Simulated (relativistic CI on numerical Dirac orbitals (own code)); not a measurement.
# What each ingredient does to the levels of Th81+

Base calculation: Dirac-Coulomb-Breit CI, separate exchange-only KLI orbitals for each configuration, model QED (radiative potential, 1s self-energy scaled to tabulated hydrogen-like ionisation energies), unscaled Slater integrals.

Configurations in the expansion (outside the closed core 1s2): 2s²2p⁵, 2s2p⁶, 2s²2p⁴3s, 2s²2p⁴3p, 2p⁶3s, 2s²2p⁴3d, 2p⁶3p, 2p⁶3d, 2s2p⁵3s, 2s2p⁵3p, 2s2p⁵3d, 2s²2p⁴4s, 2s²2p⁴4p, 2s²2p⁴4d, 2s²2p⁴4f, 2s²2p³3s². Levels of other configurations are missing.

Variants: (1) one mean potential for all configurations. Shifts of the energy above 2s²2p⁵ ²P°3/2, in eV, for the lowest level and the first level of each name with at least 55 % of one term (blank where a level changes its place among those of its configuration and J or its character, or is not in the variant):

```
          Level     Base  Δ(1)
  2s²2p⁵ ²P°3/2      0.0   0.0
  2s²2p⁵ ²P°1/2   3514.5  -0.2
    2s2p⁶ ²S1/2   4175.3  +0.6
 2s²2p⁴3s ⁴P5/2  12507.5  -3.3
 2s²2p⁴3s ²P3/2  12522.2  -3.2
 2s²2p⁴3s ²S1/2  12595.8  -3.6
2s²2p⁴3p ²P°1/2  12780.0  -3.4
2s²2p⁴3p ⁴D°7/2  13695.9  -2.9
 2s²2p⁴3d ²D3/2  13969.7  -3.7
 2s²2p⁴3d ⁴F9/2  14103.2  -3.3
 2s²2p⁴3d ²P1/2  14122.1  -3.3
 2s²2p⁴3s ⁴P3/2  16042.9  -2.0
 2s²2p⁴3s ²P1/2  16055.6  -1.9
 2s²2p⁴3s ²D5/2  16061.7  -1.9
```

At this charge energies of transitions that change n are usually good to better than 1 %, and those within a shell (Δn = 0) to a few per cent.

Ionisation energy from the two ground configurations alone: base 24471.8 eV. The NIST ASD value (theoretical) is 24480 eV.

LS names give the leading component of a level, which can be under half, so a name can repeat, a term be missing and a line seem to break the LS rules.

Run times: of two timed runs behind this, the shorter took 0.75 s of wall time and the longer 0.91 s, on one thread (processor not recorded).
